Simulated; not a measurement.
All-electron atom: the francium ion Fr25+ in [Kr] 4d10 4f14 5s2.

Calculated with a radial shooting solver on a logarithmic mesh with Libxc functionals: Dirac Kohn-Sham, BLYP, spin-unpolarised, spherical densities, finite nucleus; Fermi nuclear charge, rms radius 5.6951 fm.

Energy parts (eV):
| part | energy |
|---|---|
| total | -654762.74 |
| kinetic | 780513.71 |
| electron-nucleus | -1630464.54 |
| Hartree | 206337.19 |
| exchange-correlation | -11149.10 |

Orbitals (lengths in bohr, moments of r in powers of bohr):
orbital	occ.	eigenvalue (eV)	<r>	<r^2>	small-component weight
1s1/2	2	-101777.1	0.01480	0.0003058	1.12e-01
2s1/2	2	-19135.99	0.06147	0.004543	2.61e-02
2p1/2	2	-18458.26	0.05009	0.003162	2.62e-02
2p3/2	4	-15546.40	0.05964	0.004333	2.27e-02
3s1/2	2	-5195.344	0.1597	0.02933	8.89e-03
3p1/2	2	-4885.066	0.1504	0.02647	8.85e-03
3p3/2	4	-4222.706	0.1676	0.03265	7.80e-03
3d3/2	4	-3717.176	0.1450	0.02466	7.70e-03
3d5/2	6	-3578.803	0.1501	0.02632	7.43e-03
4s1/2	2	-1721.679	0.3478	0.1366	3.19e-03
4p1/2	2	-1583.368	0.3467	0.1368	3.09e-03
4p3/2	4	-1412.903	0.3807	0.1645	2.70e-03
4d3/2	4	-1188.166	0.3785	0.1648	2.51e-03
4d5/2	6	-1155.933	0.3887	0.1735	2.41e-03
4f5/2	6	-861.5663	0.3786	0.1671	2.09e-03
4f7/2	8	-853.3543	0.3834	0.1712	2.05e-03
5s1/2	2	-782.8137	0.6861	0.5241	1.18e-03
5p1/2	0	-726.1170	0.7045	0.5544	1.12e-03
5p3/2	0	-676.1116	0.7561	0.6383	1.02e-03
6s1/2	0	-458.6969	1.158	1.488	6.00e-04

The highest occupied level is 5s1/2 at -782.81 eV. The density falls to 0.001 e/bohr^3 at r = 1.45 bohr.

Time and hardware: the run behind this took 0.17 s (wall time) on one thread (processor not recorded).
